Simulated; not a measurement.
Species: Mt I. Configuration: [Hg] 5f14 6p5 6d7 7s2 7d1 (a chosen configuration; the ground configuration is not known).

All-electron calculation, Dirac Kohn-Sham, LDA (Slater exchange, Perdew-Wang correlation), spin-unpolarised, spherical densities, finite nucleus; open shells fill j = l - 1/2 first; Fermi nuclear charge, rms radius 6.02 fm (estimated from 0.836 A^(1/3) + 0.57 fm). Program: a radial shooting solver on a logarithmic mesh with Libxc functionals.

Energy parts (hartree):
| part | energy |
|---|---|
| total | -43927.5552 |
| kinetic | 60832.6077 |
| electron-nucleus | -119912.2645 |
| Hartree | 15795.4490 |
| exchange-correlation | -643.3474 |

Orbitals (lengths in bohr, moments of r in powers of bohr):
| orbital | occ. | eigenvalue (hartree) | <1/r> |
|---|---|---|---|
| 1s1/2 | 2 | -6529.096 | 173.4 |
| 2s1/2 | 2 | -1309.092 | 46.01 |
| 2p1/2 | 2 | -1274.419 | 46.49 |
| 2p3/2 | 4 | -933.1676 | 27.82 |
| 3s1/2 | 2 | -348.0065 | 16.24 |
| 3p1/2 | 2 | -331.0504 | 16.27 |
| 3p3/2 | 4 | -249.0839 | 11.29 |
| 3d3/2 | 4 | -222.2593 | 11.20 |
| 3d5/2 | 6 | -207.7545 | 10.41 |
| 4s1/2 | 2 | -97.80936 | 6.930 |
| 4p1/2 | 2 | -89.57636 | 6.853 |
| 4p3/2 | 4 | -66.48275 | 5.153 |
| 4d3/2 | 4 | -53.56169 | 4.988 |
| 4d5/2 | 6 | -49.72188 | 4.708 |
| 4f5/2 | 6 | -32.71801 | 4.491 |
| 4f7/2 | 8 | -31.60136 | 4.387 |
| 5s1/2 | 2 | -24.73997 | 3.197 |
| 5p1/2 | 2 | -21.11506 | 3.094 |
| 5p3/2 | 4 | -14.62773 | 2.431 |
| 5d3/2 | 4 | -9.32768 | 2.224 |
| 5d5/2 | 6 | -8.39551 | 2.107 |
| 6s1/2 | 2 | -4.41458 | 1.391 |
| 6p1/2 | 2 | -3.16733 | 1.278 |
| 5f5/2 | 6 | -2.24450 | 1.704 |
| 5f7/2 | 8 | -2.06272 | 1.659 |
| 6p3/2 | 3 | -1.91324 | 0.9951 |
| 6d3/2 | 4 | -0.53465 | 0.7276 |
| 7s1/2 | 2 | -0.50648 | 0.5090 |
| 6d5/2 | 3 | -0.44116 | 0.6740 |
| 7d3/2 | 1 | -0.02665 | 0.1205 |
| 7d5/2 | 0 | -0.02543 | 0.1156 |

The highest occupied level is 7d3/2 at -0.725 eV. Summed over all electrons, <r^2> = 186.5 bohr^2, which gives a Langevin (diamagnetic) susceptibility term of -148 x 10^-6 cm^3/mol.

The calculation behind this took 0.21 s on one thread (processor not recorded).
